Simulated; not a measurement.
Reactions of `[SiH3][O][In]([Cl])[O][SiH3]`.

Computed with an electronic-structure code on PBE0-D4/def2-TZVP structures; ΔE is electronic, products minus reactants. CCSD(T)/CBS is the MP2 limit (def2-TZVPP, def2-QZVPP) plus CCSD(T) − MP2 in def2-TZVPP, frozen cores. This one scheme is used for every species. Elements past krypton have def2 core potentials. For As, In, Sn outer-core shells are correlated without core-valence functions, which leaves a few kJ/mol of doubt a bond. Scalar relativity is left out up to krypton. One conformer a species, not always the lowest.

Task: Order these by ΔE at CCSD(T)/CBS, lowest first. (Estimate.)
A. `[SiH3][O][In]([Cl])[O][SiH3]` + `NCS` → `NCS[SiH3]` + `[OH][In]([Cl])[O][SiH3]`
B. `[SiH3][O][In]([Cl])[O][SiH3]` + arsine → `[SiH3][AsH2]` + `[OH][In]([Cl])[O][SiH3]`
C. `[SiH3][O][In]([Cl])[O][SiH3]` + `BC[SiH2]S` → `BC[SiH2]S[SiH3]` + `[OH][In]([Cl])[O][SiH3]`
D. `[SiH3][O][In]([Cl])[O][SiH3]` + `C[SiH](F)F` → `[SiH3][O][InH][O][SiH3]` + `C[Si](F)(F)Cl`
E. `[SiH3][O][In]([Cl])[O][SiH3]` + `COB(O)S` → `[OH][In]([Cl])[O][SiH3]` + `COB(S)O[SiH3]`
F. `[SiH3][O][In]([Cl])[O][SiH3]` + `[OH][SnH]([F])[F]` → `[F][SnH]([F])[O][SiH3]` + `[OH][In]([Cl])[O][SiH3]`

Result: D (-0.13 eV), F (+0.01 eV), E (+0.15 eV), C (+0.39 eV), A (+0.48 eV), B (+0.73 eV).

Largest T1 diagnostic: 0.015, for `[SiH3][O][InH][O][SiH3]`.

Wall times of runs on species here: CCSD(T)/def2-QZVPP single point (2 runs), 25 s to 2.5 min each. They ran on 2 threads of AMD EPYC 7R13 (where recorded), plus one NVIDIA H100 GPU for one of the runs. Some shared hosts and GPUs; development build.
